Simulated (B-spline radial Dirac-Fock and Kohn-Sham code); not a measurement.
These are calculated numbers from an atomic code on a B-spline grid; the model is ΔSCF Dirac-Fock with Breit, self-energy and vacuum polarisation, finite nucleus, configuration average. Free atoms and ions in their tabulated ground configurations, energies from the vacuum level.

Q: Order these levels by binding energy, lowest first.
A. I⁷⁺ 3p3/2
B. Rf⁴⁺ 4f5/2
C. Rn⁴⁺ 4s
D. Sn⁴⁺ 3d5/2
E. Es⁶⁺ 4d5/2
F. Ag⁺ 3s

A: D (538.4 eV), F (737.1 eV), B (761.5 eV), A (982.2 eV), E (1070.3 eV), C (1151.3 eV).

Q: Order these levels by binding energy, lowest first.
A. W²⁺ 4s
B. Bi 4d3/2
C. Mo⁶⁺ 3d5/2
D. Ce 4s
E. W⁷⁺ 4d5/2
F. Ds⁵⁺ 5p3/2

A: D (309.7 eV), C (326.7 eV), E (365.6 eV), B (476.0 eV), F (503.4 eV), A (626.8 eV).

Q: Order these levels by binding energy, lowest first.
A. Pm²⁺ 3p1/2
B. Os 3d5/2
C. Fm⁴⁺ 4p3/2
D. Os³⁺ 3p3/2
E. Gd³⁺ 3s
F. Zr⁴⁺ 2s

A: C (1441.7 eV), A (1492.2 eV), E (1925.2 eV), B (1972.1 eV), D (2507.0 eV), F (2594.0 eV).

Q: Order these levels by binding energy, lowest first.
A. U⁴⁺ 3d3/2
B. Md⁺ 3d5/2
C. Re⁶⁺ 3p1/2
D. Lr⁺ 4s
E. Bk⁺ 3d5/2
F. Pt³⁺ 3p1/2

A: D (2198.7 eV), C (2778.2 eV), F (3078.1 eV), A (3777.8 eV), E (4140.4 eV), B (4630.1 eV).
